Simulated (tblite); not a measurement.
Compound: C5H12B2O2Si.
Bonds: B1–O2, O2–B3, B3–C4, C4–C5 (triple), C5–Si6, B3–C7, C7–C8, C8–O9, O9–C10. Hydrogens: H11, H12 on B1; H13, H14, H15 on Si6; H16, H17 on C7; H18, H19 on C8; H20, H21, H22 on C10.

Computed with GFN2-xTB (tblite), gas phase: L-BFGS steps from a force-field or distance-geometry start until the largest atomic force falls under 0.01 eV/Å.

Step 9: E = -793.2523 eV
```
atom  x, y, z in Å  |  force x, y, z in eV/Å
B1     -2.2044    2.6130    0.9560    0.070   0.033   0.413
O2     -1.0691    2.4074    0.2753   -0.114  -0.163  -0.013
B3     -0.5712    1.2049   -0.1223   -0.028  -0.205  -0.210
C4     -1.4591   -0.0414   -0.0221    0.204   0.250  -0.071
C5     -2.2937   -0.9192    0.0268   -0.003  -0.145  -0.045
Si6    -3.4799   -2.3390    0.0372    0.117   0.090   0.001
C7      0.8607    1.1054   -0.8327   -0.083  -0.045   0.098
C8      1.8356    0.1604   -0.1246   -0.070  -0.003  -0.014
O9      3.0057    0.0103   -0.9023    0.028  -0.089   0.107
C10     3.9192   -0.8366   -0.2586    0.039  -0.062   0.083
H11    -2.7717    1.6651    1.4245   -0.012   0.522  -0.095
H12    -2.5260    3.7382    1.1539    0.000  -0.318  -0.134
H13    -4.6863   -1.9681   -0.6966   -0.066   0.051  -0.043
H14    -3.7936   -2.6427    1.4302   -0.021  -0.050   0.085
H15    -2.7964   -3.4467   -0.6248    0.005  -0.131  -0.018
H16     1.3366    2.0850   -0.9335   -0.038  -0.150  -0.028
H17     0.7020    0.6977   -1.8403    0.105   0.135   0.117
H18     1.3845   -0.8356    0.0335   -0.111   0.103  -0.047
H19     2.1041    0.5536    0.8728   -0.035   0.043  -0.090
H20     4.1734   -0.4279    0.7305    0.111  -0.087  -0.041
H21     4.8180   -0.9193   -0.8679   -0.077   0.148  -0.047
H22     3.5012   -1.8452   -0.1168   -0.021   0.075  -0.006
```

Step 10: E = -793.2772 eV
```
atom  x, y, z in Å  |  force x, y, z in eV/Å
B1     -2.2066    2.6153    0.9764    0.147  -0.047   0.159
O2     -1.0843    2.3909    0.2817    0.009  -0.076   0.040
B3     -0.5682    1.2004   -0.1212   -0.087  -0.160  -0.324
C4     -1.4509   -0.0470   -0.0428    0.157   0.167  -0.002
C5     -2.2861   -0.9231    0.0227   -0.089  -0.245  -0.050
Si6    -3.4782   -2.3447    0.0389    0.160   0.189   0.012
C7      0.8618    1.1133   -0.8377   -0.007  -0.086   0.094
C8      1.8288    0.1644   -0.1190   -0.041  -0.017  -0.026
O9      3.0034    0.0047   -0.8891   -0.024  -0.012  -0.006
C10     3.9239   -0.8419   -0.2566   -0.006   0.000   0.046
H11    -2.7922    1.6862    1.4401   -0.035   0.386   0.006
H12    -2.5101    3.7421    1.1381   -0.079  -0.139  -0.036
H13    -4.6818   -1.9619   -0.6961   -0.047   0.033  -0.028
H14    -3.7957   -2.6459    1.4342   -0.005  -0.040   0.037
H15    -2.7987   -3.4540   -0.6253   -0.001  -0.126  -0.008
H16     1.3376    2.0925   -0.9459   -0.037  -0.158   0.023
H17     0.7144    0.7005   -1.8462    0.065   0.142   0.166
H18     1.3632   -0.8254    0.0311   -0.082   0.073  -0.026
H19     2.0902    0.5537    0.8820   -0.022   0.045  -0.107
H20     4.1861   -0.4345    0.7256    0.139  -0.050   0.098
H21     4.8145   -0.9149   -0.8757   -0.019   0.144  -0.084
H22     3.5185   -1.8515   -0.1169   -0.095  -0.023   0.015
```

Q: Estimate the geometry and energy of step 11. (The exact step hangs on the optimiser's Hessian estimate; all steps are aligned on step 10, rigid shifts and turns removed.)

A: E = -793.2928 eV, largest force 0.315 eV/Å
```
atom  x, y, z in Å  |  force x, y, z in eV/Å
B1     -2.2052    2.6164    0.9921    0.198  -0.050  -0.045
O2     -1.0941    2.3772    0.2872    0.116  -0.021   0.038
B3     -0.5685    1.1957   -0.1271   -0.097  -0.060  -0.294
C4     -1.4449   -0.0503   -0.0564    0.039   0.005   0.016
C5     -2.2797   -0.9269    0.0191   -0.061  -0.210  -0.053
Si6    -3.4747   -2.3458    0.0401    0.115   0.149   0.009
C7      0.8621    1.1171   -0.8388    0.037  -0.082   0.060
C8      1.8239    0.1666   -0.1158   -0.012  -0.029  -0.018
O9      3.0016    0.0005   -0.8802   -0.053   0.037  -0.067
C10     3.9270   -0.8454   -0.2545   -0.032   0.040   0.014
H11    -2.8062    1.7077    1.4508   -0.094   0.196   0.119
H12    -2.5010    3.7416    1.1270   -0.115   0.029   0.026
H13    -4.6796   -1.9572   -0.6963    0.001   0.016   0.002
H14    -3.7971   -2.6487    1.4374    0.016  -0.022  -0.022
H15    -2.8003   -3.4610   -0.6256   -0.024  -0.082   0.018
H16     1.3375    2.0942   -0.9536   -0.019  -0.108   0.072
H17     0.7238    0.7050   -1.8470    0.029   0.097   0.119
H18     1.3476   -0.8172    0.0290   -0.064   0.019  -0.005
H19     2.0804    0.5546    0.8859   -0.006   0.047  -0.084
H20     4.1971   -0.4399    0.7242    0.139  -0.030   0.156
H21     4.8115   -0.9091   -0.8823    0.004   0.124  -0.089
H22     3.5282   -1.8557   -0.1167   -0.117  -0.068   0.026
```

The energy changes by -0.0157 eV. The first-order estimate −F·Δx gives -0.0221 eV and the mean of the old and new forces, exact on a quadratic surface, -0.0157 eV. The step makes an angle of 63° with the force vector and moves no atom by more than 0.028 Å.

What follows is the cost of the whole relaxation. Time: 1.6 s. Hardware: one thread of an Arm Neoverse V1, shared host with 32 logical CPUs at a one-minute load of 19.
